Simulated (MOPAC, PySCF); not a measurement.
C3H5N, SMILES `C(N)C#C`, neutral singlet in the gas phase. 

Cartesian coordinates (Å):
```xyz
9

C      2.0246    -0.0316     0.3445
C      0.8909    -0.2615     0.0221
C     -0.5075    -0.4962    -0.3504
N     -1.4468     0.5610     0.0348
H      3.0289     0.1669     0.6277
H     -0.5723    -0.6344    -1.4324
H     -0.8455    -1.4342     0.0966
H     -1.4173     0.6969     1.0392
H     -1.1632     1.4407    -0.3823
```
Charge 0, spin multiplicity 1.

All levels are single points at this geometry (B3LYP-D3(BJ)/def2-TZVP); Pople sets use spherical d functions. Orbital energies aren't observables, and empty levels follow the basis.

```
level                            HOMO (eV)  LUMO (eV)  gap (eV)  dipole (D)  vertical IE, Delta-SCF (eV)
-------------------------------  ---------  ---------  --------  ----------  ---------------------------
B3LYP-D3(BJ)/def2-TZVP in PySCF      -7.01       0.36      7.37        0.76                         9.55
B3LYP/6-31G* in PySCF                -6.57       1.23      7.80        0.94                         9.27
BP86/6-31G* in PySCF                 -5.43       0.33      5.76        0.87                            –
M06-2X/6-31G* in PySCF               -8.36       2.40     10.76        1.01                            –
SVWN5/6-31G* in PySCF                -5.38       0.21      5.60        0.90                            –
HF/3-21G in PySCF                   -10.40       5.62     16.02        1.24                            –
HF/STO-3G in PySCF                   -8.78      10.33     19.11        1.13                            –
PM6 in MOPAC                         -9.95       1.39     11.35        1.32                            –
PM7 in MOPAC                        -10.10       1.26     11.37        1.53                            –
```
